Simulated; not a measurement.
```yaml
crystal:
  periodic: [false, false, false]
  atoms:
    - {symbol: O, position_ang: [-2.757607, -2.439874, 1.570714]}
    - {symbol: C, position_ang: [-1.647706, -1.967894, 1.651104]}
    - {symbol: C, position_ang: [-1.142281, -1.048790, 0.650156]}
    - {symbol: C, position_ang: [0.055033, -0.436156, 0.516761]}
    - {symbol: O, position_ang: [1.080631, -0.690080, 1.335435]}
    - {symbol: C, position_ang: [0.313513, 0.519562, -0.573397]}
    - {symbol: C, position_ang: [-0.676417, 1.399404, -1.007833]}
    - {symbol: C, position_ang: [-0.413525, 2.298522, -2.025753]}
    - {symbol: D, position_ang: [0.838522, 2.330881, -2.624123]}
    - {symbol: C, position_ang: [1.829323, 1.459322, -2.198929]}
    - {symbol: C, position_ang: [1.571341, 0.561382, -1.176657]}
    - {symbol: C, position_ang: [-0.795671, -2.373897, 2.883342]}
    - {symbol: F, position_ang: [-1.496767, -3.151987, 3.693316]}
    - {symbol: F, position_ang: [-0.412856, -1.300006, 3.583650]}
    - {symbol: F, position_ang: [0.296799, -3.050185, 2.514793]}
    - {symbol: H, position_ang: [-1.874135, -0.851327, -0.121841]}
    - {symbol: H, position_ang: [1.768379, -0.029289, 1.201490]}
    - {symbol: H, position_ang: [-1.645558, 1.391356, -0.523953]}
    - {symbol: H, position_ang: [-1.187356, 2.985046, -2.348232]}
    - {symbol: H, position_ang: [1.041410, 3.036113, -3.421430]}
    - {symbol: H, position_ang: [2.804529, 1.471030, -2.671046]}
    - {symbol: H, position_ang: [2.340999, -0.143432, -0.878965]}
basis:
  gaussian: {orbitals: aug-cc-pVTZ}
total_charge: -1
magnetization: {spin_polarized: true, initial_magnetization: 1}
hamiltonian: {xc: {name: PBEsol}, dispersion: d3bj}
accuracy: high
output: {forces: true}
```

```sh
$ dft run in.yaml --threads 11 --pin off --events-out ev --progress --plain --max-ram 120832MiB --backend cpu
```

It prints (some lines left out):

```
Error: YAML parse error: error: line 12 column 16: `D` is not an element symbol (H … Og, case-exact)
10 |     - {symbol: C, position_ang: [-0.676417, 1.399404, -1.007833]}
11 |     - {symbol: C, position_ang: [-0.413525, 2.298522, -2.025753]}
12 |     - {symbol: D, position_ang: [0.838522, 2.330881, -2.624123]}
13 |     - {symbol: C, position_ang: [1.829323, 1.459322, -2.198929]}
14 |     - {symbol: C, position_ang: [1.571341, 0.561382, -1.176657]}
```

In this input an element symbol is wrong. The input was rejected before any iteration.
